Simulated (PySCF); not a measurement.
PySCF job for B(H)(NHMe)2 (C2H9BN2), SMILES CNBNC, PBE/def2-TZVP. The structure is a stationary point at PBE0-D3(BJ)/def2-SVP. The structure was generated by enumeration. Other conformers were not sampled.

```python
import numpy as np
from pyscf import gto, scf, dft, lo
from pyscf.data import radii
from pyscf.prop.polarizability import rks as pol

mol = gto.M(
    atom='''
    B    -0.55298827    0.11006524    0.55318574
    H    -1.19211552    0.02229266    1.58086249
    N     0.64422362   -0.62924751    0.43416510
    C     1.17390598   -1.53987749    1.41102092
    H     1.21021182   -0.54063628   -0.40114420
    H     2.18013956   -1.24722752    1.76282962
    H     1.24677864   -2.57654961    1.03358195
    H     0.51232975   -1.55780103    2.28848260
    N    -1.04890232    0.94680652   -0.47506877
    C    -0.44772268    1.18911533   -1.75703792
    H    -1.87317600    1.49619994   -0.27849573
    H     0.28979955    2.01544197   -1.75424671
    H    -1.20727348    1.43231139   -2.51700733
    H     0.07389795    0.28730219   -2.11836355
    ''',
    basis='def2-TZVP',
    charge=0,
    spin=0,
    max_memory=1600,
    verbose=4,
)
mf = dft.RKS(mol, xc='pbe').density_fit(auxbasis='def2-universal-jkfit')
mf.grids.level = 3
mf.conv_tol = 1e-10
mf.max_cycle = 100
mf.kernel()
mf.analyze()

# [left out here: the lines that compute and print the populations, bond orders and multipoles]
```

Output:

```
PySCF version 2.14.0

[INPUT] verbose = 4
[INPUT] num. atoms = 14
[INPUT] num. electrons = 40
[INPUT] charge = 0
[INPUT] spin (= nelec alpha-beta = 2S) = 0
[INPUT] symmetry False subgroup None
[INPUT] Mole.unit = angstrom
[INPUT] Symbol           X                Y                Z      unit          X                Y                Z       unit  Magmom
[INPUT]  1 B     -0.552988270000   0.110065240000   0.553185740000 AA   -1.044996380397   0.207993159435   1.045369544615 Bohr   0.0
[INPUT]  2 H     -1.192115520000   0.022292660000   1.580862490000 AA   -2.252771841643   0.042127021988   2.987397146698 Bohr   0.0
[INPUT]  3 N      0.644223620000  -0.629247510000   0.434165100000 AA    1.217406204776  -1.189105458465   0.820453131844 Bohr   0.0
[INPUT]  4 C      1.173905980000  -1.539877490000   1.411020920000 AA    2.218360798189  -2.909946721483   2.666443094832 Bohr   0.0
[INPUT]  5 H      1.210211820000  -0.540636280000  -0.401144200000 AA    2.286968892511  -1.021654502204  -0.758052674458 Bohr   0.0
[INPUT]  6 H      2.180139560000  -1.247227520000   1.762829620000 AA    4.119866681730  -2.356918427820   3.331265186071 Bohr   0.0
[INPUT]  7 H      1.246778640000  -2.576549610000   1.033581950000 AA    2.356070167558  -4.868973109255   1.953186812794 Bohr   0.0
[INPUT]  8 H      0.512329750000  -1.557801030000   2.288482600000 AA    0.968162912967  -2.943817303265   4.324605354833 Bohr   0.0
[INPUT]  9 N     -1.048902320000   0.946806520000  -0.475068770000 AA   -1.982138116221   1.789205015753  -0.897749865634 Bohr   0.0
[INPUT] 10 C     -0.447722680000   1.189115330000  -1.757037920000 AA   -0.846073244956   2.247102304222  -3.320320459275 Bohr   0.0
[INPUT] 11 H     -1.873176000000   1.496199940000  -0.278495730000 AA   -3.539789623108   2.827408114191  -0.526280656561 Bohr   0.0
[INPUT] 12 H      0.289799550000   2.015441970000  -1.754246710000 AA    0.547641780522   3.808633343254  -3.315045836819 Bohr   0.0
[...]
MO #182 energy= 4.38679746185087   occ= 0
MO #183 energy= 4.44366890674663   occ= 0
MO #184 energy= 4.58467265146291   occ= 0
MO #185 energy= 4.60268234368599   occ= 0
MO #186 energy= 4.63970389906403   occ= 0
MO #187 energy= 4.67786868058047   occ= 0
MO #188 energy= 4.76013535511758   occ= 0
MO #189 energy= 4.86843622034728   occ= 0
MO #190 energy= 4.87573194113402   occ= 0
MO #191 energy= 4.9291190954615    occ= 0
MO #192 energy= 4.9452824325243    occ= 0
MO #193 energy= 4.9699566330155    occ= 0
MO #194 energy= 5.02397813728102   occ= 0
MO #195 energy= 5.08848100406115   occ= 0
MO #196 energy= 5.10560446500776   occ= 0
MO #197 energy= 5.13208507751762   occ= 0
MO #198 energy= 5.24361383683453   occ= 0
MO #199 energy= 5.2889661844624    occ= 0
MO #200 energy= 5.29787067325018   occ= 0
MO #201 energy= 5.4024776278852    occ= 0
MO #202 energy= 5.46510237480767   occ= 0
MO #203 energy= 5.6695697709842    occ= 0
MO #204 energy= 5.76309759109643   occ= 0
MO #205 energy= 15.3408845730232   occ= 0
MO #206 energy= 22.0984968378873   occ= 0
MO #207 energy= 22.1138216762951   occ= 0
MO #208 energy= 31.852599518135    occ= 0
MO #209 energy= 31.9663017376518   occ= 0
 ** Mulliken pop on meta-lowdin orthogonal AOs  **
 ** Mulliken pop  **
pop of  0 B 1s            1.99958
pop of  0 B 2s            0.78134
pop of  0 B 3s            0.00335
pop of  0 B 4s            0.00020
pop of  0 B 5s            0.00044
pop of  0 B 2px           0.72317
pop of  0 B 2py           0.63850
pop of  0 B 2pz           0.82142
pop of  0 B 3px           0.00595
pop of  0 B 3py           0.00374
pop of  0 B 3pz           0.00493
pop of  0 B 4px           0.00130
pop of  0 B 4py           0.00124
pop of  0 B 4pz           0.00114
pop of  0 B 3dxy          0.00162
pop of  0 B 3dyz          0.00144
pop of  0 B 3dz^2         0.00132
pop of  0 B 3dxz          0.00196
pop of  0 B 3dx2-y2       0.00519
pop of  0 B 4dxy          0.00021
pop of  0 B 4dyz          0.00013
pop of  0 B 4dz^2         0.00027
pop of  0 B 4dxz          0.00044
pop of  0 B 4dx2-y2       0.00036
pop of  0 B 4f-3          0.00034
pop of  0 B 4f-2          0.00035
pop of  0 B 4f-1          0.00027
pop of  0 B 4f+0          0.00016
pop of  0 B 4f+1          0.00025
pop of  0 B 4f+2          0.00014
pop of  0 B 4f+3          0.00027
pop of  1 H 1s            1.00900
pop of  1 H 2s            0.00201
pop of  1 H 3s            0.00077
pop of  1 H 2px           0.00028
pop of  1 H 2py           0.00004
pop of  1 H 2pz           0.00061
pop of  2 N 1s            1.99989
pop of  2 N 2s            1.20800
pop of  2 N 3s            0.00196
pop of  2 N 4s            0.00063
pop of  2 N 5s            0.00001
pop of  2 N 2px           1.37348
pop of  2 N 2py           1.44561
pop of  2 N 2pz           1.25432
pop of  2 N 3px           0.00447
pop of  2 N 3py           0.00841
pop of  2 N 3pz           0.00414
pop of  2 N 4px           0.00025
pop of  2 N 4py           0.00019
pop of  2 N 4pz           0.00037
pop of  2 N 3dxy          0.00130
pop of  2 N 3dyz          0.00084
pop of  2 N 3dz^2         0.00047
pop of  2 N 3dxz          0.00092
pop of  2 N 3dx2-y2       0.00042
pop of  2 N 4dxy          0.00023
pop of  2 N 4dyz          0.00012
pop of  2 N 4dz^2         0.00008
pop of  2 N 4dxz          0.00018
pop of  2 N 4dx2-y2       0.00009
pop of  2 N 4f-3          0.00043
pop of  2 N 4f-2          0.00029
pop of  2 N 4f-1          0.00020
pop of  2 N 4f+0          0.00009
pop of  2 N 4f+1          0.00056
pop of  2 N 4f+2          0.00021
pop of  2 N 4f+3          0.00021
pop of  3 C 1s            1.99985
pop of  3 C 2s            1.02212
pop of  3 C 3s            0.00254
pop of  3 C 4s            0.00083
pop of  3 C 5s            0.00004
pop of  3 C 2px           1.11405
pop of  3 C 2py           1.04334
pop of  3 C 2pz           1.03371
pop of  3 C 3px           0.00267
pop of  3 C 3py           0.00333
pop of  3 C 3pz           0.00325
pop of  3 C 4px           0.00030
pop of  3 C 4py           0.00037
pop of  3 C 4pz           0.00040
pop of  3 C 3dxy          0.00059
pop of  3 C 3dyz          0.00150
pop of  3 C 3dz^2         0.00129
pop of  3 C 3dxz          0.00164
pop of  3 C 3dx2-y2       0.00183
pop of  3 C 4dxy          0.00007
pop of  3 C 4dyz          0.00012
pop of  3 C 4dz^2         0.00021
pop of  3 C 4dxz          0.00017
pop of  3 C 4dx2-y2       0.00009
pop of  3 C 4f-3          0.00035
pop of  3 C 4f-2          0.00018
pop of  3 C 4f-1          0.00009
pop of  3 C 4f+0          0.00004
pop of  3 C 4f+1          0.00042
pop of  3 C 4f+2          0.00083
pop of  3 C 4f+3          0.00006
pop of  4 H 1s            0.76993
pop of  4 H 2s            0.00469
pop of  4 H 3s            0.00396
pop of  4 H 2px           0.00068
pop of  4 H 2py           0.00099
pop of  4 H 2pz           0.00073
pop of  5 H 1s            0.88787
pop of  5 H 2s            0.00358
pop of  5 H 3s            0.00248
pop of  5 H 2px           0.00054
pop of  5 H 2py           0.00016
pop of  5 H 2pz           0.00019
pop of  6 H 1s            0.88823
pop of  6 H 2s            0.00358
pop of  6 H 3s            0.00249
pop of  6 H 2px           0.00006
pop of  6 H 2py           0.00056
pop of  6 H 2pz           0.00028
pop of  7 H 1s            0.86772
pop of  7 H 2s            0.00388
pop of  7 H 3s            0.00253
pop of  7 H 2px           0.00025
pop of  7 H 2py           0.00007
pop of  7 H 2pz           0.00044
pop of  8 N 1s            1.99989
pop of  8 N 2s            1.20829
pop of  8 N 3s            0.00199
pop of  8 N 4s            0.00069
pop of  8 N 5s            0.00001
pop of  8 N 2px           1.35134
pop of  8 N 2py           1.47715
pop of  8 N 2pz           1.24923
pop of  8 N 3px           0.00603
pop of  8 N 3py           0.00809
pop of  8 N 3pz           0.00348
pop of  8 N 4px           0.00040
pop of  8 N 4py           0.00028
pop of  8 N 4pz           0.00013
pop of  8 N 3dxy          0.00181
pop of  8 N 3dyz          0.00090
pop of  8 N 3dz^2         0.00060
pop of  8 N 3dxz          0.00063
pop of  8 N 3dx2-y2       0.00025
pop of  8 N 4dxy          0.00020
pop of  8 N 4dyz          0.00020
pop of  8 N 4dz^2         0.00020
pop of  8 N 4dxz          0.00007
pop of  8 N 4dx2-y2       0.00010
pop of  8 N 4f-3          0.00039
pop of  8 N 4f-2          0.00040
pop of  8 N 4f-1          0.00033
pop of  8 N 4f+0          0.00019
pop of  8 N 4f+1          0.00037
pop of  8 N 4f+2          0.00015
pop of  8 N 4f+3          0.00016
pop of  9 C 1s            1.99985
pop of  9 C 2s            1.02147
pop of  9 C 3s            0.00252
pop of  9 C 4s            0.00084
pop of  9 C 5s            0.00004
pop of  9 C 2px           1.10596
pop of  9 C 2py           1.13297
pop of  9 C 2pz           0.96129
pop of  9 C 3px           0.00230
pop of  9 C 3py           0.00261
pop of  9 C 3pz           0.00400
pop of  9 C 4px           0.00027
pop of  9 C 4py           0.00024
pop of  9 C 4pz           0.00065
pop of  9 C 3dxy          0.00126
pop of  9 C 3dyz          0.00144
pop of  9 C 3dz^2         0.00208
pop of  9 C 3dxz          0.00145
pop of  9 C 3dx2-y2       0.00059
pop of  9 C 4dxy          0.00013
pop of  9 C 4dyz          0.00016
pop of  9 C 4dz^2         0.00007
pop of  9 C 4dxz          0.00023
pop of  9 C 4dx2-y2       0.00013
pop of  9 C 4f-3          0.00013
pop of  9 C 4f-2          0.00028
pop of  9 C 4f-1          0.00007
pop of  9 C 4f+0          0.00021
pop of  9 C 4f+1          0.00068
pop of  9 C 4f+2          0.00004
pop of  9 C 4f+3          0.00058
pop of  10 H 1s           0.75240
pop of  10 H 2s           0.00530
pop of  10 H 3s           0.00415
pop of  10 H 2px          0.00093
pop of  10 H 2py          0.00109
pop of  10 H 2pz          0.00033
pop of  11 H 1s           0.89053
pop of  11 H 2s           0.00384
pop of  11 H 3s           0.00259
pop of  11 H 2px          0.00031
pop of  11 H 2py          0.00043
pop of  11 H 2pz          0.00021
pop of  12 H 1s           0.87584
pop of  12 H 2s           0.00380
pop of  12 H 3s           0.00245
pop of  12 H 2px          0.00032
pop of  12 H 2py          0.00012
pop of  12 H 2pz          0.00038
pop of  13 H 1s           0.88482
pop of  13 H 2s           0.00407
pop of  13 H 3s           0.00246
pop of  13 H 2px          0.00020
pop of  13 H 2py          0.00043
pop of  13 H 2pz          0.00022
 [note: PySCF takes these on meta-Lowdin orbitals]
 ** Mulliken atomic charges  **
charge of    0B =     -0.00101
charge of    1H =     -0.01271
charge of    2N =     -0.30839
charge of    3C =     -0.23631
charge of    4H =      0.21903
charge of    5H =      0.10518
charge of    6H =      0.10480
charge of    7H =      0.12512
charge of    8N =     -0.31394
charge of    9C =     -0.24453
charge of   10H =      0.23580
charge of   11H =      0.10208
charge of   12H =      0.11709
charge of   13H =      0.10779
Dipole moment(X, Y, Z, Debye):  0.55738,  0.29007, -1.16151
Mulliken charges [ 0.0438 -0.025  -0.2769 -0.255   0.1806  0.1133  0.1125  0.1278 -0.3011
 -0.2811  0.2086  0.1243  0.1216  0.1067] spin [0. 0. 0. 0. 0. 0. 0. 0. 0. 0. 0. 0. 0. 0.]
lowdin charges [-0.7218  0.0646  0.1316 -0.3253  0.1825  0.1094  0.1091  0.1286  0.1184
 -0.3343  0.193   0.1106  0.1165  0.1171] spin [0. 0. 0. 0. 0. 0. 0. 0. 0. 0. 0. 0. 0. 0.]
meta_lowdin charges [-0.001  -0.0127 -0.3084 -0.2363  0.219   0.1052  0.1048  0.1251 -0.3139
 -0.2445  0.2358  0.1021  0.1171  0.1078] spin [0. 0. 0. 0. 0. 0. 0. 0. 0. 0. 0. 0. 0. 0.]
IAO charges [ 0.0801 -0.0128 -0.3971 -0.3059  0.2519  0.1329  0.1323  0.1541 -0.4028
 -0.3135  0.2703  0.1289  0.1467  0.1349] spin [0. 0. 0. 0. 0. 0. 0. 0. 0. 0. 0. 0. 0. 0.]
bond order B1-H2: Mayer 0.983, Wiberg (Lowdin) 0.865
bond order B1-N3: Mayer 1.300, Wiberg (Lowdin) 1.693
bond order B1-C4: Mayer 0.026, Wiberg (Lowdin) 0.251
bond order N3-C4: Mayer 0.972, Wiberg (Lowdin) 1.357
bond order B1-H5: Mayer 0.010, Wiberg (Lowdin) 0.128
bond order N3-H5: Mayer 0.918, Wiberg (Lowdin) 0.839
bond order C4-H6: Mayer 0.963, Wiberg (Lowdin) 0.924
bond order C4-H7: Mayer 0.959, Wiberg (Lowdin) 0.925
bond order C4-H8: Mayer 0.973, Wiberg (Lowdin) 0.903
bond order B1-N9: Mayer 1.293, Wiberg (Lowdin) 1.695
bond order N3-N9: Mayer 0.017, Wiberg (Lowdin) 0.138
bond order B1-C10: Mayer 0.024, Wiberg (Lowdin) 0.241
bond order N9-C10: Mayer 0.974, Wiberg (Lowdin) 1.363
bond order B1-H11: Mayer 0.012, Wiberg (Lowdin) 0.132
bond order N9-H11: Mayer 0.925, Wiberg (Lowdin) 0.840
bond order C10-H12: Mayer 0.961, Wiberg (Lowdin) 0.923
bond order C10-H13: Mayer 0.966, Wiberg (Lowdin) 0.921
bond order C10-H14: Mayer 0.968, Wiberg (Lowdin) 0.908
dipole / D [ 0.5574  0.2901 -1.1615] traceless quadrupole (Buckingham) / D A [[ 1.0409 -4.6685  0.8417]
 [-4.6685 -0.1837 -2.4658]
 [ 0.8417 -2.4658 -0.8573]]
ESP charges [-0.1327 -0.0266 -0.0829 -0.3932  0.2357  0.1055  0.1079  0.1612 -0.2815
 -0.3018  0.2828  0.103   0.1176  0.1051]
Isotropic polarizability 59.8106093285
Polarizability anisotropy 4.60131007166
 [note: PySCF takes this from the diagonal elements only; the off-diagonal ones are large in this frame (xy -9.26, xz 3.09, yz -11.25 bohr^3), so the true, rotation-invariant anisotropy is much larger]
```

The run converged.

Cost: around 80 core-seconds (rough).
